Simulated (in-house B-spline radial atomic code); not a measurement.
The outermost shell (largest non-relativistic mean radius) with and without relativity; Dirac values are averaged over j. Computed with a B-spline radial code for spherical atoms: non-relativistic Hartree-Fock and Dirac-Hartree-Fock, averages of the configuration (point nuclei without relativity, finite nuclei with it).

For ions that NIST doesn't list, the configuration is carried over from the isoelectronic series.

| ion | configuration | outermost shell | radius non-relativistic (bohr) | radius Dirac (bohr) | radius change (%) | level non-relativistic (eV) | level Dirac (eV) | spin-orbit splitting (eV) |
| --- | --- | --- | --- | --- | --- | --- | --- | --- |
| F5+ | [He] 2s2 | 2s | 0.80846 | 0.80744 | -0.12658 | -154.165 | -154.34 | - |
| At5+ | [Xe] 4f14 5d10 6s2 | 6s | 1.9962 | 1.8039 | -9.633 | -64.751 | -72.272 | - |
| Lr5+ | [Rn] 5f12 | 6p | 1.5016 | 1.3917 | -7.3206 | -88.244 | -96.47 | 23.31 |
| Db5+ | [Rn] 5f14 | ? | ? | ? | ? | ? | ? | ? |
| Sg5+ | [Rn] 5f14 6d1 | 6d | 1.7789 | 1.8187 | 2.238 | -59.908 | -57.357 | 1.8444 |
| Hs5+ | [Rn] 5f14 6d3 | ? | ? | ? | ? | ? | ? | ? |
| Fl5+ | [Rn] 5f14 6d7 7s2 | 7s | 2.3397 | 1.9001 | -18.791 | -55.345 | -70.097 | - |

(1) Fill in the row of Db5+.

(2) Fill in the row of Hs5+.

Results:

(1) outermost shell: 6p; radius non-relativistic (bohr): 1.469; radius Dirac (bohr): 1.3531; radius change (%): -7.8949; level non-relativistic (eV): -90.168; level Dirac (eV): -99.534; spin-orbit splitting (eV): 26.215.

(2) outermost shell: 6d; radius non-relativistic (bohr): 1.6663; radius Dirac (bohr): 1.7004; radius change (%): 2.0426; level non-relativistic (eV): -64.906; level Dirac (eV): -62.18; spin-orbit splitting (eV): 2.4599.

Run times: 14 timed runs behind this took 0.02 to 2.1 s of wall time each (median 0.23 s), on one thread (processor not recorded).
